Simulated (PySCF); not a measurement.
## Spinor energies of Cm⁶³⁺ (curium, charge +63)

Start: [Ar] 3d10 4s2 4p3; 4p1/2 filled at m_j = -1/2, +1/2; 4p3/2 filled at m_j = +3/2. Calculated with PySCF 2.14 in an uncontracted even-tempered set (15 s from 12 bohr⁻², ratio 2.8; 14 p from 15 bohr⁻², ratio 2.8; 8 d from 27 bohr⁻², ratio 2.8; 4 f from 63 bohr⁻², ratio 3): generalised Hartree-Fock with the X2C-1e Hamiltonian and a Gaussian nucleus; one run each with spin-orbit coupling (SO) switched off, then screened by Boettger's factors.

```csv
spinor shell,electrons,"ε, spin-free (eV)","ε, screened SO (eV)",weight of nominal j (screened SO),"rms radius, screened SO (bohr)"
1s1/2,2,-133018.3,-132903.0,1.000,0.0143
2s1/2,2,-28606.3,-28565.2,1.000,0.0579
2p1/2,2,-24181.6,-27713.9,1.000,0.0483
2p3/2,4,-24181.6,-22956.1,1.000,0.0583
3s1/2,2,-10100.5,-10083.2,1.000,0.147
3p1/2,2,-8854.9,-9713.2,1.000,0.138
3p3/2,4,-8854.9,-8540.8,1.000,0.157
3d3/2,4,-7854.3,-7985.4,1.000,0.135
3d5/2,6,-7854.3,-7750.5,1.000,0.139
4s1/2,2,-4851.9,-4846.1,1.000,0.304
4p1/2,2,-4424.6,-4695.9,1.000,0.294
4p3/2,1,-4424.6,-4309.5,1.000,0.315
```

```tsv
quantity	spin-free	screened SO
E (hartree)	-27772.61563	-27898.06547
M_J	3/2	3/2
⟨J²⟩	3.750	3.750
⟨L²⟩	0.000	2.770
⟨S²⟩	3.750	1.606
```

Each row is a mean over spinors that exchange with the open shell spreads, by up to 18.875 eV (4s1/2).

Breit and QED terms are absent; they matter most for the inner s and p1/2 levels.

Densities and radii are taken from the X2C orbitals without a picture-change correction, which distorts them close to the nucleus.

Without spin-orbit coupling the j labels of p, d and f shells carry no meaning; the spin-free column gives the mean over the occupied spinors of each nl shell.

Time and hardware: of two timed runs behind this, the shorter took 9.1 s of wall time and the longer 20 s, on one thread of Arm Neoverse N1. The hosts were shared, so the times are rough. Work shared with other runs, such as the integrals, isn't counted.
